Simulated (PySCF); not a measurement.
Species: C4H6F4O.
Cartesian coordinates in Å at the GFN2-xTB level; atoms count from 1:
```
atom  x, y, z in Å
O1    -1.436   -0.023   -1.588
C2    -0.482    0.359   -0.637
C3    -1.264    0.911    0.562
F4    -1.635   -0.076    1.412
F5    -0.510    1.761    1.290
C6     0.410   -0.827   -0.230
F7     0.936   -1.353   -1.397
C8     1.544   -0.441    0.713
F9     2.174    0.694    0.278
H10   -0.991   -0.500   -2.301
H11    0.157    1.171   -1.020
H12   -2.170    1.435    0.226
H13   -0.191   -1.628    0.216
H14    2.295   -1.236    0.739
H15    1.158   -0.238    1.715
```

Vertical excitations from PySCF (density fitting, frozen core in the response, grid level 2 and gas phase unless stated; continuum runs use non-equilibrium linear response for the excitations) on a GFN2-xTB geometry. Reference run:

| settings | S1, eV (f) | S2, eV (f) | S3, eV (f) | S4, eV (f) | S5, eV (f) | S6, eV (f) | T1, eV (Tamm–Dancoff) | mean α (au) |
| --- | --- | --- | --- | --- | --- | --- | --- | --- |
| B3LYP/def2-SVPD, full TDDFT, 8 singlets | 7.39 (0.009) | 8.18 (0.001) | 8.27 (0.009) | 8.58 (0.017) | 8.66 (0.001) | 8.91 (0.003) | 7.07 | 57.4 |

Q: What do these settings give: WP04/def2-SVPD, IEF-PCM dichloromethane, fitting basis def2-universal-jkfit, start guess atom, TDA, 12 singlets?

A: 
```tsv
settings	S1, eV (f)	S2, eV (f)	S3, eV (f)	S4, eV (f)	S5, eV (f)	S6, eV (f)	T1, eV (Tamm–Dancoff)	mean α (au)
WP04/def2-SVPD, IEF-PCM dichloromethane, fitting basis def2-universal-jkfit, start guess atom, TDA, 12 singlets	8.14 (0.012)	8.80 (0.001)	8.95 (0.012)	9.15 (0.014)	9.36 (0.008)	9.60 (0.009)	–	65.3
```

S1 moves by +0.75 eV; functional, environment and response scheme change together, so the shift can't be laid on one. States are counted by energy in each run and needn't keep their character from row to row.

WP04 was designed for NMR shieldings or shifts; total energies of different functionals aren't comparable.

Q: Give the leading configurations of S1 (H = HOMO, L = LUMO) and the HOMO–LUMO gap of each run.

A: 
| settings | S1 configurations (weight) | S1 (eV) | orbital gap (eV) | S1 − gap (eV) |
| --- | --- | --- | --- | --- |
| B3LYP/def2-SVPD, full TDDFT, 8 singlets | H→L 0.96 | 7.39 | 8.58 | -1.19 |
| WP04/def2-SVPD, IEF-PCM dichloromethane, fitting basis def2-universal-jkfit, start guess atom, TDA, 12 singlets | H→L 0.99 | 8.14 | 8.85 | -0.71 |

Geometry: GFN2-xTB, one conformer.

Of two timed runs behind this (inputs of 15 atoms), the shorter needed 37 s of wall time and the longer 56 s, on one thread of Arm Neoverse V2 (where recorded). Among them: TDDFT B3LYP/def2-SVPD, 56 s. Some hosts were shared with other jobs, which can slow a run.
